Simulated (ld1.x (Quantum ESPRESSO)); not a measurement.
The numbers below are computed, except where a source is named.
**Pseudopotentials across the periodic table**

Generated with ld1.x 7.5 (TM, RRKJ, ultrasoft, PAW), atompaw 4.2 or ONCVPSP 4.0.1. The cutoff is in Ry: for ld1.x and atompaw files where the sum of valence levels is converged to 10 mRy in a Bessel basis, for ONCV files where the hardest occupied wave has 1 mHa per electron of residual kinetic energy. The error is the largest all-electron minus pseudo excitation energy over each file’s own four to seven test configurations (ionisations up to +4, promotions, holes and added fractions of an electron), all of which were solved. The labels leave out finer settings (local radius, basis sizes, second energies), which also bear on the numbers. Spin-polarised tests are not counted. The rows are a selection from randomly drawn settings: files with unsolved tests, undetermined cutoffs or missed reference levels are left out.

```csv
element,potential,cutoff (Ry),largest error (meV),bound ghosts
N,"PAW, PBEsol, non-relativistic, rc 0.90/2.75/2.30 (spd), local smoothed, core correction yes, reference 2s2 2p3",35,+190,none
Ti,"RRKJ, PBE, scalar-relativistic, rc 1.40/1.20/1.25 (spd), local d, core correction yes, reference 3s2 3p6 3d2 4s0 4p0",100,+840,none
Cr,"TM, PBE, scalar-relativistic, rc 1.45/0.95/0.95 (spd), local smoothed, core correction no, reference 3s2 3p6 3d3 4s0 4p0",180,+1581,none
Zr,"TM, BP86, scalar-relativistic, rc 3.05/3.60/2.40/3.25 (spdf), local s, core correction no, reference 4d2.5 5s1.5 5p0",25,+102,none
Pb,"TM, PBE, scalar-relativistic, rc 2.10/2.25 (sp), local s, core correction yes, reference 6s2 6p2",21,-611,none
At,"PAW, LDA (PZ), scalar-relativistic, rc 1.85/2.50/1.70 (spd), local smoothed, core correction yes, reference 5d10 6s1.75 6p5.25",50,+629,none
```

Fill in the row for Be: ultrasoft, PBE, scalar-relativistic, rc 1.60/2.70/2.05 (spd), local smoothed, core correction no, reference 2s2 2p0.

cutoff 8 Ry, largest error +77 meV, bound ghosts: none.

Time and hardware: 7 timed runs behind this needed 0.88 to 6.4 s of wall time each (median 2.5 s), on one thread (processor not recorded).
